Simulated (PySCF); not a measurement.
(Me2Al-mu-Et)2, C8H22Al2.
Structure used (PBE0-D3(BJ)/def2-SVP), in Å, numbered top down from 1:
```
atom  x, y, z in Å
Al1   -0.6977   -1.1089    0.2336
C2     0.0038   -2.9449    0.1695
C3    -2.5823   -0.7872    0.6744
C4     0.4842    0.0090    1.6573
C5    -0.2744    1.0732    2.4537
Al6    1.1470    0.5947   -0.3155
C7     2.8539   -0.3116   -0.6797
C8     1.0284    2.5510   -0.4036
C9    -0.3295   -0.1877   -1.6887
C10   -1.4129    0.7866   -2.1578
H11   -0.5670   -3.5653   -0.5433
H12   -0.0751   -3.4450    1.1503
H13    1.0618   -2.9961   -0.1354
H14   -2.8847    0.2719    0.6708
H15   -3.2356   -1.3178   -0.0399
H16   -2.8191   -1.1937    1.6727
H17    1.5765    0.1550    1.7947
H18    0.3888   -0.9734    2.1651
H19    0.0617    1.1149    3.5022
H20   -0.1360    2.0758    2.0248
H21   -1.3557    0.8761    2.4631
H22    3.2238   -0.0706   -1.6917
H23    2.7966   -1.4101   -0.6111
H24    3.6394    0.0166    0.0231
H25    0.0239    2.9625   -0.2168
H26    1.3483    2.9071   -1.3981
H27    1.7124    3.0133    0.3286
H28    0.5735   -0.0601   -2.3231
H29   -0.5977   -1.2202   -1.9948
H30   -1.1440    1.8291   -1.9354
H31   -2.3745    0.5913   -1.6631
H32   -1.5819    0.7161   -3.2443
```

Computed, not measured: TDDFT B3LYP/def2-SVPD, vertical, gas phase, core orbitals frozen in the response (PySCF 2.14.0, density-fitted response routines).

Computed states:

```
state  E (eV)       f
   S1    6.25   0.012
   S2    6.35   0.069
   S3    6.39  0.0034
   S4    6.78   0.014
   S5    6.84  0.0092
   S6    6.88   0.011
   S7    6.91  0.0000
   S8    6.96  0.0001
   S9    7.00   0.106
  S10    7.08  0.0029
  S11    7.09  0.0091
  S12    7.17   0.046
  S13    7.18   0.026
  S14    7.29  0.0056
```

Broadening: Gaussians 0.5 eV wide at half height, area fixed by f = 4.319×10⁻⁹ ∫ε dν̃. The width is an assumption, not a result. The curve ends short of the highest state used, and states not computed would add to its high-energy end.

(1) Give the broadened spectrum and its maxima.

(2) On this curve, what absorbance would a 10⁻⁴ mol/L sample give at 222 nm over a 1 cm path?

(3) Coming from long wavelengths, where does ε first pass 100 L mol⁻¹ cm⁻¹?

Answers

(1) 
```
λ (nm)  ε (L mol⁻¹ cm⁻¹)
 185.3              5092
 186.2              4729
 187.2              4461
 188.1              4334
 189.1              4300
 190.0              4341
 190.9              4426
 191.9              4540
 192.8              4634
 193.7              4698
 194.7              4716
 195.6              4672
 196.6              4550
 197.5              4376
 198.4              4146
 199.4              3836
 200.3              3521
 201.2              3184
 202.2              2799
 203.1              2455
 204.1              2087
 205.0              1778
 205.9              1495
 206.9              1214
 207.8               993
 208.7               803
 209.7               625
 210.6               493
 211.5               385
 212.5               288
 213.4               220
 214.4               161
 215.3               120
 216.2                89
 217.2                63
 218.1                46
 219.0                33
 220.0                23
 220.9                16
 221.9                11
 222.8                 7
 223.7                 5
 224.7                 3
 225.6                 2
```

Maxima: 194 nm (6.38 eV), ε about 4700, made up of S1 (11%) and S2 (79%) (ε in L mol⁻¹ cm⁻¹; maxima over ε = 5, shares over 10%). At its high-energy end, 6.69 eV, the curve is still rising (ε about 5100, from S2, S4 and S9).

(2) 222 nm is 5.585 eV, where ε is about 10 L mol⁻¹ cm⁻¹, so A = ε c l ≈ 0.001 (Beer–Lambert, with the gas-phase spectrum and the assumed width).

(3) At about 216 nm (5.74 eV), 0.50 eV below S1.

On 2 threads, AMD EPYC 7R43 (x86_64), no GPU, on a shared host, this took 3.8 min wall, 8.4 min CPU (grids of density and orbitals included) and 2.3 GiB of memory at its peak.
